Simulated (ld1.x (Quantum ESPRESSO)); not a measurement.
## Pu, ultrasoft: configuration errors across variants

```json
{
  "Element": "plutonium (Pu)",
  "Generator": "ld1.x (Quantum ESPRESSO) 7.5",
  "Type": "ultrasoft",
  "Functional": "PBEsol",
  "Relativity": "scalar-relativistic",
  "Frozen core": "[Xe] 4f14 5d10",
  "Valence charge": "16",
  "Reference configuration": "5f6 6s2 6p6 6d0 7s1.5 7p0.5",
  "Partial waves": "6s (bound): rcut 2.30, rcutus 2.90 bohr; 7s (bound): rcut 2.30, rcutus 2.90 bohr; 6p (bound): rcut 2.55, rcutus 3.50 bohr; 7p (bound): rcut 2.55, rcutus 3.50 bohr; 6d (bound, empty): rcut 2.50, rcutus 3.30 bohr; 6d channel at 0.35 Ry: rcut 2.50, rcutus 3.30 bohr; 5f (bound): rcut 1.15, rcutus 1.40 bohr; 5f channel at 1.95 Ry: rcut 1.15, rcutus 1.40 bohr",
  "Local potential": "all-electron potential smoothed inside 1.10 bohr (lloc = -1)",
  "Core correction": "Bessel-smoothed model core inside 1.15 bohr",
  "Augmentation charge": "built from norm-conserving waves at rcut, not smoothed further"
}
```

All-electron excitation energies from the reference (eV): (1) 5f6 6s2 6p6 6d0 7s2 7p0 -1.497; (2) 5f6 6s2 6p6 6d0 7s1 7p0 4.858; (3) 5f6 6s2 6p6 6d0 7s0 7p0 16.507; (4) 5f7 6s2 6p6 6d0 7s0 7p0 6.877; (5) 5f6 6s2 6p6 6d1 7s0 7p0 7.031.

The overlap operator is not positive definite (basis up to 400 Ry) in “base”, “waves 6s (bound): rcut 2.30, rcutus 2.46 bohr; 7s (bound): rcut 2.30, rcutus 2.46 bohr”, “waves 6s (bound): rcut 2.30, rcutus 2.86 bohr; 7s (bound): rcut 2.30, rcutus 2.86 bohr”. Such files are unfit for use, however small their errors in these radial tests.

Tests that are not counted but printed errors over 1 eV. “base”: 5f5 6s2 6p6 6d0 7s0 7p0 (solver errors, printed error -1253 eV); 5f6 6s2 6p6 6d0 7s1.5 7p0 (solver errors, printed error -1715 eV). “waves 6s (bound): rcut 2.30, rcutus 2.46 bohr; 7s (bound): rcut 2.30, rcutus 2.46 bohr”: 5f6 6s2 6p6 6d0 7s1 7p0 (solver errors, printed error -1613 eV); 5f5 6s2 6p6 6d0 7s0 7p0 (solver errors, printed error -1254 eV). “waves 6s (bound): rcut 2.30, rcutus 2.86 bohr; 7s (bound): rcut 2.30, rcutus 2.86 bohr”: 5f5 6s2 6p6 6d0 7s0 7p0 (solver errors, printed error -1253 eV); 5f6 6s2 6p6 6d0 7s1.5 7p0 (solver errors, printed error -1715 eV).

3 further variants failed, have other tests or too few solved ones, and are left out.

The file “base” misses its own reference levels by 1.5 eV. The file “waves 6s (bound): rcut 2.30, rcutus 2.46 bohr; 7s (bound): rcut 2.30, rcutus 2.46 bohr” misses its own reference levels by 1.3 eV. The file “waves 6s (bound): rcut 2.30, rcutus 2.86 bohr; 7s (bound): rcut 2.30, rcutus 2.86 bohr” misses its own reference levels by 1.5 eV.

Errors AE − PS in meV (a dash: test not solved or not reliable):

| change | (1) | (2) | (3) | (4) | (5) | bound ghosts |
| --- | --- | --- | --- | --- | --- | --- |
| base | -404 | +525 | +2349 | +2189 | +2337 | not determined (overlap not positive) |
| waves 6s (bound): rcut 2.30, rcutus 2.46 bohr; 7s (bound): rcut 2.30, rcutus 2.46 bohr | -259 | – | +1860 | +1703 | +1846 | not determined (overlap not positive) |
| waves 6s (bound): rcut 2.30, rcutus 2.86 bohr; 7s (bound): rcut 2.30, rcutus 2.86 bohr | -404 | +525 | +2349 | +2189 | +2337 | not determined (overlap not positive) |

Task: Give the same row for: waves 6s (bound): rcut 1.86, rcutus 1.98 bohr; 7s (bound): rcut 1.86, rcutus 1.98 bohr.

Result: -194, +371, +1452, +1061, –; bound ghosts: not determined (overlap not positive). Its overlap operator is not positive definite in a basis up to 400 Ry (lowest eigenvalue p -1.57), so the file is unfit for use: the generalised eigenproblem breaks down once the basis is large enough, and its test numbers describe a broken file.

Time and hardware: 4 timed runs behind this took 7.6 to 8.8 s of wall time each, on one thread (processor not recorded).
